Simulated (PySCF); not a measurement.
# Sm(OCH3)2 at several levels of theory

Computed with PySCF 2.14.0 (density fitting, no spin-orbit coupling) at the geometry relaxed with B3LYP:

```xyz
11
Sm(OCH3)2 (singlet in the valence; each metal's 4f electrons, 6 of them, lie in its core potential, out of spins and levels)
Sm    0.0000    0.0000    0.0000
O     0.0000    0.0000    2.2318
C     0.0000    0.0000    3.6119
H    -0.9970    0.2416    4.0476
H     0.2892   -0.9842    4.0476
H     0.7078    0.7426    4.0476
O     0.0000    0.0000   -2.2318
C     0.0000    0.0000   -3.6119
H    -0.9970   -0.2416   -4.0476
H     0.2892    0.9842   -4.0476
H     0.7077   -0.7426   -4.0476
```

| level | basis | state | HOMO (eV) | gap (eV) | charge on Sm1 (e) | population of f-type functions on Sm1 (polarisation alone where 4f lies in the core) | dipole about the centre of mass (D) | largest force component (eV/Å) |
| --- | --- | --- | --- | --- | --- | --- | --- | --- |
| B3LYP | Sm lcecp-0-SVP with ECP52, O def2-SVP, C def2-SVP, H def2-SVP | singlet | – | – | 0.95 | 0.04 | 0.00 | 0.00 |
| PBE | the same | singlet | – | – | 0.85 | 0.04 | 0.00 | 0.26 |
| BLYP | the same | singlet | – | – | 0.83 | 0.04 | 0.00 | 0.39 |
| wB97X | the same | singlet | – | – | 1.02 | 0.04 | 0.00 | 0.11 |
| B3LYP | Sm lcecp-0-TZVP with ECP52, O def2-TZVP, C def2-TZVP, H def2-TZVP | singlet | – | – | 1.27 | 0.06 | 0.00 | 0.70 |

In the lcecp rows the 4f levels are missing from HOMO and gap, and the state counts the valence alone.

Charges are Mulliken's, which hang on the basis. The relaxation used the grid (50, 194), these runs (75, 302) or, all-electron (x2c bases, spin-free X2C Hamiltonian), (99, 590).

Question: What does HF with Sm lcecp-0-SVP with ECP52, O def2-SVP, C def2-SVP, H def2-SVP give here?

Answer: state singlet, charge on Sm1 (e) 1.30, population of f-type functions on Sm1 (polarisation alone where 4f lies in the core) 0.04, dipole about the centre of mass (D) 0.00, largest force component (eV/Å) 1.13. Time: 3.2 s on 2 threads of Arm Neoverse V2 (shared host), from an already converged density.

A frequency check found unstable modes (3, the lowest at -43 cm⁻¹), so the relaxed geometry is probably a saddle point. An lcecp potential fixes the number of 4f electrons, so in runs with it no electron can move into or out of that shell.
